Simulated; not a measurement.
Born–Oppenheimer molecular dynamics of ClGe3H7 (11 atoms, charge 0, multiplicity 1). It starts at the highest image of a converged band, a first-order saddle point between two minima.

Theory: RKS PBE/def2-SVP.

```yaml
ensemble: NVE (velocity Verlet)
time_step: 0.5 fs
steps_asked: 200
starting_velocities_drawn_for: 100 K
seed: 4010
```

Frames 1 fs apart, positions in Å, forces in eV/Å.

Velocities at 40 fs (Å/ps):

```
Ge 5.01 2.10 -1.74
H -84.79 -11.08 -2.97
Ge -0.41 -1.49 1.34
H -4.04 8.64 -20.04
H -2.28 2.80 1.41
H -2.53 10.53 -14.27
Ge -2.57 0.21 0.72
H 9.06 4.06 -12.04
H 7.65 -7.93 -13.25
H -3.18 -11.72 16.73
Cl -1.88 -1.56 0.59
```

```xyz
11
Properties=species:S:1:pos:R:3:forces:R:3 time_fs=40 energy_less_start_eV=-0.537 T=561
Ge -0.563 -0.333 0.512 2.17 0.50 -0.39
H -0.645 -0.912 1.971 -0.31 0.21 -0.37
Ge 2.012 0.240 0.243 -0.22 -0.62 0.69
H 2.853 -1.003 0.733 -0.11 0.27 -0.11
H 2.374 0.493 -1.252 -0.12 -0.05 0.04
H 2.521 1.483 1.055 -0.06 -0.05 -0.06
Ge -0.784 1.889 -0.544 -1.02 -0.16 0.14
H -2.165 2.048 -1.253 0.10 0.12 0.01
H -0.675 2.896 0.637 0.07 -0.05 -0.11
H 0.360 2.039 -1.577 -0.04 -0.07 0.11
Cl -0.337 -1.972 -0.955 -0.45 -0.09 0.04
11
Properties=species:S:1:pos:R:3:forces:R:3 time_fs=41 energy_less_start_eV=-0.586 T=603
Ge -0.558 -0.331 0.510 2.12 0.43 -0.27
H -0.731 -0.922 1.966 -0.24 0.27 -0.49
Ge 2.012 0.239 0.244 -0.32 -0.44 0.61
H 2.849 -0.994 0.713 0.03 0.09 0.00
H 2.371 0.495 -1.250 -0.15 -0.06 0.03
H 2.518 1.493 1.041 -0.07 -0.08 -0.04
Ge -0.786 1.889 -0.543 -1.13 -0.33 0.08
H -2.155 2.053 -1.265 0.04 0.14 0.00
H -0.667 2.888 0.623 0.06 0.11 0.08
H 0.357 2.027 -1.560 0.10 -0.05 -0.03
Cl -0.339 -1.974 -0.954 -0.45 -0.08 0.03
11
Properties=species:S:1:pos:R:3:forces:R:3 time_fs=42 energy_less_start_eV=-0.619 T=632
Ge -0.552 -0.329 0.508 2.04 0.36 -0.16
H -0.819 -0.929 1.956 -0.14 0.33 -0.60
Ge 2.011 0.237 0.246 -0.43 -0.25 0.52
H 2.844 -0.983 0.693 0.18 -0.12 0.11
H 2.367 0.497 -1.248 -0.18 -0.06 0.01
H 2.514 1.503 1.026 -0.07 -0.10 -0.01
Ge -0.789 1.889 -0.543 -1.23 -0.49 0.01
H -2.146 2.059 -1.277 -0.03 0.16 -0.01
H -0.659 2.881 0.611 0.06 0.26 0.26
H 0.355 2.014 -1.543 0.24 -0.03 -0.17
Cl -0.341 -1.976 -0.954 -0.45 -0.07 0.02
11
Properties=species:S:1:pos:R:3:forces:R:3 time_fs=43 energy_less_start_eV=-0.641 T=651
Ge -0.546 -0.327 0.507 1.92 0.29 -0.06
H -0.909 -0.934 1.941 -0.03 0.39 -0.69
Ge 2.011 0.236 0.247 -0.54 -0.07 0.45
H 2.842 -0.974 0.673 0.32 -0.31 0.21
H 2.361 0.499 -1.246 -0.21 -0.07 -0.01
H 2.510 1.511 1.011 -0.07 -0.11 0.03
Ge -0.792 1.890 -0.542 -1.28 -0.61 -0.05
H -2.136 2.066 -1.289 -0.08 0.17 -0.02
H -0.650 2.877 0.600 0.06 0.39 0.40
H 0.355 2.002 -1.528 0.35 -0.01 -0.27
Cl -0.344 -1.977 -0.953 -0.44 -0.05 0.01
11
Properties=species:S:1:pos:R:3:forces:R:3 time_fs=44 energy_less_start_eV=-0.661 T=669
Ge -0.540 -0.325 0.505 1.76 0.23 0.02
H -0.999 -0.934 1.919 0.10 0.43 -0.75
Ge 2.010 0.234 0.249 -0.61 0.06 0.39
H 2.842 -0.967 0.656 0.43 -0.45 0.29
H 2.352 0.499 -1.244 -0.23 -0.07 -0.04
H 2.506 1.519 0.996 -0.06 -0.12 0.07
Ge -0.795 1.890 -0.541 -1.28 -0.67 -0.09
H -2.127 2.075 -1.302 -0.13 0.18 -0.03
H -0.640 2.876 0.594 0.05 0.45 0.47
H 0.358 1.989 -1.516 0.40 0.00 -0.33
Cl -0.346 -1.979 -0.953 -0.43 -0.04 0.00
11
Properties=species:S:1:pos:R:3:forces:R:3 time_fs=45 energy_less_start_eV=-0.686 T=690
Ge -0.534 -0.322 0.503 1.59 0.17 0.06
H -1.088 -0.931 1.890 0.23 0.46 -0.77
Ge 2.009 0.233 0.251 -0.62 0.09 0.36
H 2.847 -0.965 0.641 0.47 -0.51 0.33
H 2.342 0.499 -1.243 -0.24 -0.08 -0.07
H 2.500 1.525 0.982 -0.06 -0.11 0.11
Ge -0.798 1.889 -0.540 -1.21 -0.64 -0.12
H -2.120 2.087 -1.314 -0.15 0.19 -0.02
H -0.630 2.880 0.592 0.03 0.44 0.45
H 0.365 1.976 -1.506 0.38 0.02 -0.32
Cl -0.348 -1.981 -0.952 -0.42 -0.02 -0.01
11
Properties=species:S:1:pos:R:3:forces:R:3 time_fs=46 energy_less_start_eV=-0.718 T=717
Ge -0.528 -0.320 0.501 1.40 0.13 0.07
H -1.175 -0.923 1.854 0.36 0.47 -0.75
Ge 2.009 0.231 0.252 -0.56 0.01 0.36
H 2.856 -0.968 0.630 0.44 -0.45 0.33
H 2.329 0.499 -1.242 -0.25 -0.09 -0.09
H 2.494 1.530 0.969 -0.05 -0.09 0.15
Ge -0.802 1.889 -0.540 -1.07 -0.54 -0.13
H -2.114 2.099 -1.327 -0.14 0.19 -0.01
H -0.619 2.887 0.594 0.00 0.35 0.34
H 0.376 1.963 -1.500 0.28 0.03 -0.26
Cl -0.351 -1.982 -0.951 -0.40 -0.01 -0.02
11
Properties=species:S:1:pos:R:3:forces:R:3 time_fs=47 energy_less_start_eV=-0.749 T=744
Ge -0.521 -0.318 0.499 1.20 0.09 0.05
H -1.258 -0.911 1.810 0.47 0.46 -0.70
Ge 2.008 0.229 0.254 -0.44 -0.15 0.38
H 2.870 -0.974 0.622 0.33 -0.31 0.31
H 2.314 0.497 -1.242 -0.25 -0.10 -0.11
H 2.488 1.534 0.957 -0.03 -0.08 0.18
Ge -0.805 1.889 -0.539 -0.88 -0.39 -0.13
H -2.109 2.114 -1.339 -0.11 0.18 0.02
H -0.609 2.898 0.600 -0.04 0.22 0.18
H 0.390 1.951 -1.496 0.14 0.05 -0.16
Cl -0.353 -1.984 -0.951 -0.38 0.01 -0.03
11
Properties=species:S:1:pos:R:3:forces:R:3 time_fs=48 energy_less_start_eV=-0.772 T=764
Ge -0.515 -0.315 0.497 1.02 0.07 0.00
H -1.337 -0.894 1.760 0.57 0.43 -0.60
Ge 2.007 0.228 0.256 -0.27 -0.36 0.41
H 2.886 -0.984 0.616 0.18 -0.11 0.26
H 2.297 0.494 -1.243 -0.25 -0.11 -0.11
H 2.481 1.538 0.947 -0.02 -0.06 0.22
Ge -0.809 1.889 -0.538 -0.67 -0.21 -0.13
H -2.105 2.130 -1.352 -0.07 0.16 0.06
H -0.599 2.911 0.607 -0.08 0.06 0.00
H 0.405 1.939 -1.493 -0.04 0.08 -0.05
Cl -0.356 -1.986 -0.950 -0.36 0.03 -0.04
11
Properties=species:S:1:pos:R:3:forces:R:3 time_fs=49 energy_less_start_eV=-0.780 T=770
Ge -0.508 -0.313 0.496 0.84 0.06 -0.08
H -1.411 -0.873 1.704 0.63 0.39 -0.47
Ge 2.006 0.226 0.258 -0.09 -0.57 0.43
H 2.904 -0.995 0.613 0.01 0.11 0.20
H 2.277 0.491 -1.246 -0.24 -0.13 -0.09
H 2.474 1.541 0.939 -0.01 -0.04 0.24
Ge -0.813 1.889 -0.538 -0.46 -0.03 -0.15
H -2.102 2.148 -1.364 -0.02 0.14 0.10
H -0.590 2.925 0.614 -0.12 -0.09 -0.18
H 0.419 1.928 -1.491 -0.20 0.11 0.06
Cl -0.359 -1.987 -0.950 -0.33 0.04 -0.05
11
Properties=species:S:1:pos:R:3:forces:R:3 time_fs=50 energy_less_start_eV=-0.772 T=764
Ge -0.501 -0.310 0.494 0.68 0.07 -0.18
H -1.478 -0.849 1.644 0.67 0.33 -0.32
Ge 2.005 0.224 0.260 0.09 -0.75 0.44
H 2.922 -1.005 0.612 -0.15 0.30 0.15
H 2.255 0.486 -1.249 -0.23 -0.14 -0.06
H 2.467 1.544 0.934 -0.01 -0.03 0.25
Ge -0.817 1.888 -0.537 -0.29 0.13 -0.17
H -2.099 2.167 -1.375 0.03 0.11 0.14
H -0.582 2.938 0.620 -0.16 -0.22 -0.32
H 0.432 1.918 -1.488 -0.34 0.15 0.14
Cl -0.362 -1.989 -0.949 -0.31 0.06 -0.06
11
Properties=species:S:1:pos:R:3:forces:R:3 time_fs=51 energy_less_start_eV=-0.754 T=748
Ge -0.494 -0.308 0.492 0.55 0.07 -0.29
H -1.540 -0.821 1.580 0.68 0.26 -0.16
Ge 2.004 0.222 0.262 0.24 -0.88 0.45
H 2.939 -1.012 0.613 -0.28 0.45 0.10
H 2.231 0.480 -1.252 -0.21 -0.15 -0.03
H 2.460 1.546 0.931 -0.01 -0.04 0.24
Ge -0.821 1.888 -0.536 -0.15 0.25 -0.20
H -2.096 2.188 -1.385 0.07 0.08 0.17
H -0.575 2.948 0.622 -0.18 -0.31 -0.41
H 0.441 1.909 -1.484 -0.44 0.18 0.18
Cl -0.365 -1.990 -0.948 -0.28 0.07 -0.07
```

Of the whole run (100 fs, mean temperature of the second half 697 K): The conserved energy stayed within 0.05 meV per atom of its start (net change 0.024 meV per atom), so the integration is sound. The kinetic energy rose, since the run started high on the potential surface and went downhill. A run of 0.1 ps of so small a system gives no equilibrium averages. The orbitals stay closed-shell, which can raise the energy where a bond breaks towards radicals; this wasn't checked here.

Time of the run: 5.8 min on 4 threads of Arm Neoverse V2, on a shared host, peak memory 0.26 GiB.
